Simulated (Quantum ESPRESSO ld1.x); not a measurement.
Results of a calculation; reference values are marked as such.
Ionisation ladder of americium, from Am LXVII to Am LXXXVIII. Each ion is in the ground configuration listed by NIST, and IE = E(next ion) - E(this ion). Level of theory: scalar-relativistic Kohn-Sham, LDA (Slater exchange, VWN5 correlation), spin-polarised, spherical densities, point nucleus; open shells are filled with parallel spins first (ld1.x of Quantum ESPRESSO 7.5).

species,configuration,E (hartree),"IE, Delta-SCF (eV)",-e(HOMO) (eV),HOMO,<r> HOMO (bohr),"IE, NIST (eV)",kind,error (eV)
Am LXVII,[Ar] 3d10 4s1,-26439.040,5075.7,5039.9,4s up,0.271,5050,theory,+25.7
Am LXVIII,[Ar] 3d10,-26252.514,8139.3,8056.8,3d,0.128,8040,theory,+99.3
Am LXIX,[Ar] 3d9,-25953.401,8315.9,8232.9,3d down,0.128,8210,theory,+105.9
Am LXX,[Ar] 3d8,-25647.799,8493.4,8410.0,3d down,0.127,8390,theory,+103.4
Am LXXI,[Ar] 3d7,-25335.673,8671.6,8587.9,3d down,0.126,8590,theory,+81.6
Am LXXII,[Ar] 3d6,-25016.998,8850.3,8766.4,3d down,0.126,8770,theory,+80.3
Am LXXIII,[Ar] 3d5,-24691.755,9078.8,8992.1,3d up,0.125,8950,theory,+128.8
Am LXXIV,[Ar] 3d4,-24358.117,9263.6,9176.4,3d up,0.124,9380,theory,-116.4
Am LXXV,[Ar] 3d3,-24017.687,9449.2,9361.7,3d up,0.123,9560,theory,-110.8
Am LXXVI,[Ar] 3d2,-23670.434,9635.6,9547.7,3d up,0.123,9770,theory,-134.4
Am LXXVII,[Ar] 3d1,-23316.334,9822.3,9734.3,3d up,0.122,9960,theory,-137.7
Am LXXVIII,[Ar],-22955.370,10806.5,10731.4,3p,0.136,10490,theory,+316.5
Am LXXIX,[Ne] 3s2 3p5,-22558.237,10972.4,10897.6,3p down,0.135,10650,theory,+322.4
Am LXXX,[Ne] 3s2 3p4,-22155.009,11135.8,11062.2,3p down,0.135,10830,theory,+305.8
Am LXXXI,[Ne] 3s2 3p3,-21745.776,11346.9,11269.2,3p up,0.134,11000,theory,+346.9
Am LXXXII,[Ne] 3s2 3p2,-21328.784,11515.8,11438.3,3p up,0.134,12400,theory,-884.2
Am LXXXIII,[Ne] 3s2 3p1,-20905.586,11682.0,11605.7,3p up,0.133,12600,theory,-918.0
Am LXXXIV,[Ne] 3s2,-20476.281,13060.4,12989.0,3s,0.131,13000,theory,+60.4
Am LXXXV,[Ne] 3s1,-19996.319,13246.8,13174.8,3s up,0.131,13190,theory,+56.8
Am LXXXVI,[Ne],-19509.508,28284,28076,2p,0.0504,27110,theory,+1174.1
Am LXXXVII,[He] 2s2 2p5,-18470.086,28732,28525,2p down,0.0502,27550,theory,+1182.0
Am LXXXVIII,[He] 2s2 2p4,-17414.205,29171,28969,2p down,0.0500,28040,theory,+1131.0

Reference values: NIST Atomic Spectra Database (exp. = measured, semi-emp. = semi-empirical, theory = theoretical value adopted there). The ionisation energy per charge of the ion left behind rises most, in proportion, at Am LXXXVI ([Ne]), from 155.84 to 328.88 eV. Open shells are spherical and high-spin; term and fine-structure splittings are not resolved. Spin-orbit splitting is averaged out at the scalar-relativistic level.

Beside tabulated values, note that scalar-relativistic runs lack spin-orbit coupling.

Timing: 23 timed runs behind this took 0.67 to 1 s of wall time each (median 0.76 s), on one thread (processor not recorded).
